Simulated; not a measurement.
`CO[SiH2][BH][AlH2]` + H₂O → `CO[SiH2]BO` + `[AlH3]`  (formal hydrolysis of a B–Al bond)

Gas-phase electronic energies from the program, PBE0-D4/def2-TZVP geometries. CCSD(T)/CBS adds triple-zeta CCSD(T) − MP2 to the extrapolated MP2 energy (def2 sets, frozen cores). This one scheme is used for every species. Each species was taken in one conformer, which may not be the lowest.

`CO[SiH2][BH][AlH2]`:

```xyz
13

C    -1.849    1.740   -0.464
O    -0.460    1.893   -0.306
Si    0.591    0.633   -0.471
B     0.316   -0.968    0.693
Al    1.754   -2.493    0.925
H    -2.329    2.689   -0.218
H    -2.108    1.478   -1.497
H    -2.250    0.966    0.201
H     0.514    0.067   -1.862
H     1.937    1.238   -0.293
H    -0.742   -1.095    1.251
H     2.795   -2.431    2.130
H     1.831   -3.718   -0.089
```

H₂O:

Cartesian coordinates in Å:
```
O -0.246 0.293 0.071
H -0.455 -0.641 0.008
H 0.701 0.347 -0.079
```

`CO[SiH2]BO`:

Cartesian coordinates in Å:
```
C 1.832 -0.817 -0.211
O 0.452 -0.548 -0.120
Si -0.178 0.959 0.192
B -2.156 0.519 0.161
O -2.451 -0.773 -0.083
H 1.966 -1.881 -0.416
H 2.346 -0.575 0.726
H 2.296 -0.245 -1.022
H 0.345 1.469 1.496
H 0.279 1.929 -0.849
H -3.079 1.265 0.333
H -1.652 -1.303 -0.209
```

`[AlH3]`:

```xyz
4

Al    0.000    0.000    0.000
H    -0.198    1.562   -0.188
H    -0.176   -0.976   -1.237
H     0.373   -0.586    1.425
```

| species | CCSD(T)/CBS(def2) energy (Eh) |
| --- | --- |
| `CO[SiH2][BH][AlH2]` | -673.88588 |
| H₂O | -76.37941 |
| `CO[SiH2]BO` | -506.54522 |
| `[AlH3]` | -243.78045 |

Question: Work out ΔE.

Answer: ΔE = (-506.54522) + (-243.78045) − (-673.88588) − (-76.37941) = -0.06038 Eh = -1.64 eV.

Largest T1 diagnostic among the species: 0.013.

Wall times of runs on species here (3 to 13 atoms): PBE0-D4/def2-TZVP vibrational analysis (2 runs), 0.8 to 6 s each on 2 threads; PBE0-D4/def2-TZVP relaxation (4 runs), 0.8 to 68 s each on 2 to 4 threads. The processor was Arm Neoverse V1 (where recorded). Some hosts were shared, and the program was a development build.
